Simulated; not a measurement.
Polarisabilities and homonuclear dispersion coefficients (atomic units). Calculated with a radial shooting solver on a logarithmic mesh with Libxc functionals: scalar-relativistic Kohn-Sham, LDA (Slater exchange, Perdew-Wang correlation), spin-polarised, spherical densities, finite nucleus; open shells are filled with parallel spins first (spin-orbit coupling, left out, can overturn this in heavy ions); Fermi nuclear charge, rms radius of each element as measured or else 0.836 A^(1/3) + 0.57 fm. Response by self-consistent Sternheimer equations with the Hartree and adiabatic LDA kernel, the relativistic mass of each level held fixed and spin-orbit coupling left out. For heavy and open-shell atoms this level of theory can miss by tens of per cent. "Uncoupled" leaves out the induced potential. Quadrupole and octupole values are given only where no p, d or f shell is open.

species       configuration  alpha1 (bohr^3)  alpha1, uncoupled  alpha2 (bohr^5)  alpha3 (bohr^7)     C6      C8  recommended alpha1
Fr3+               [Hg] 6p4            10.85              17.94                -                -  82.03       -                   -
Hg+      [Xe] 4f14 5d10 6s1            18.25              32.94            95.18            905.5  138.5    3461                   -
Bh        [Rn] 5f14 6d5 7s2            51.93              108.3                -                -  663.9       -            38 +/- 4
N3+                [He] 2s2            2.102              3.953            1.490            3.115  2.058   11.39                   -
O              [He] 2s2 2p4            5.999              7.157                -                -  18.14       -         5.3 +/- 0.2
Au       [Xe] 4f14 5d10 6s1            34.24              64.05            350.2             4451  317.4   12440            36 +/- 3
No            [Rn] 5f14 7s2            101.3              175.0             1920            39820   1337  124000           110 +/- 6
La             [Xe] 5d1 6s2            184.7              360.5                -                -   3265       -          215 +/- 20
Mo             [Kr] 4d5 5s1            71.31              124.1                -                -  742.2       -            87 +/- 6
Nb+                [Kr] 4d4            28.23              39.70                -                -  183.2       -                   -

Recommended values: Schwerdtfeger and Nagle, table of static dipole polarisabilities (2023 update), measured or computed.

Cost: 10 timed runs behind this needed 0.14 to 2.3 s of wall time each (median 1.6 s), on one thread (processor not recorded).
